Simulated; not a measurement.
Cr+, 23 electrons, occupied as [Ar] 3d5. Method: non-relativistic Kohn-Sham, PBE, spin-polarised, spherical densities, point nucleus; open shells are filled with parallel spins first; computed with a radial shooting solver on a logarithmic mesh with Libxc functionals.

Normalised radial functions P(r) = r R(r), r in bohr:

| r | 2p down | 3s down | 3p down |
|---|---|---|---|
| 0.002384 | 0.0023 | 0.0574 | 0.0008 |
| 0.003055 | 0.0038 | 0.0724 | 0.0014 |
| 0.003946 | 0.0062 | 0.0915 | 0.0022 |
| 0.005097 | 0.0103 | 0.1149 | 0.0037 |
| 0.006531 | 0.0166 | 0.1420 | 0.0059 |
| 0.008437 | 0.0270 | 0.1749 | 0.0097 |
| 0.0109 | 0.0438 | 0.2121 | 0.0157 |
| 0.01397 | 0.0694 | 0.2510 | 0.0248 |
| 0.01804 | 0.1103 | 0.2908 | 0.0395 |
| 0.02312 | 0.1707 | 0.3237 | 0.0610 |
| 0.02986 | 0.2633 | 0.3431 | 0.0940 |
| 0.03858 | 0.3973 | 0.3356 | 0.1415 |
| 0.04943 | 0.5764 | 0.2883 | 0.2044 |
| 0.06386 | 0.8176 | 0.1843 | 0.2877 |
| 0.08183 | 1.1001 | 0.0237 | 0.3819 |
| 0.1057 | 1.4163 | -0.1929 | 0.4792 |
| 0.1365 | 1.7038 | -0.4209 | 0.5487 |
| 0.175 | 1.8802 | -0.5820 | 0.5497 |
| 0.226 | 1.8773 | -0.5928 | 0.4359 |
| 0.292 | 1.6464 | -0.3720 | 0.1758 |
| 0.3741 | 1.2442 | 0.0570 | -0.1984 |
| 0.4833 | 0.7667 | 0.5979 | -0.6270 |
| 0.6193 | 0.3809 | 1.0193 | -0.9577 |
| 0.8 | 0.1377 | 1.1667 | -1.0896 |
| 1.033 | 0.0342 | 0.9930 | -0.9750 |
| 1.324 | 0.0057 | 0.6577 | -0.7103 |
| 1.711 | 0.0005 | 0.3284 | -0.4126 |
| 2.21 | 0.0000 | 0.1210 | -0.1884 |
| 2.832 | 0.0000 | 0.0323 | -0.0665 |
| 3.658 | 0.0000 | 0.0052 | -0.0157 |
| 4.687 | 0.0000 | 0.0005 | -0.0025 |
| 6.055 | 0.0000 | 0.0000 | -0.0002 |

2p down: eigenvalue -563.88 eV, 0 radial nodes, <r> = 0.261 bohr, 90 % of the charge inside 0.427 bohr. 3s down: eigenvalue -76.076 eV, 2 radial nodes at r = 0.0844, 0.364 bohr, <r> = 0.914 bohr, 90 % of the charge inside 1.37 bohr. 3p down: eigenvalue -48.753 eV, 1 radial node at r = 0.331 bohr, <r> = 0.975 bohr, 90 % of the charge inside 1.51 bohr.

Cost: the run behind this took 0.17 s on one thread (processor not recorded).
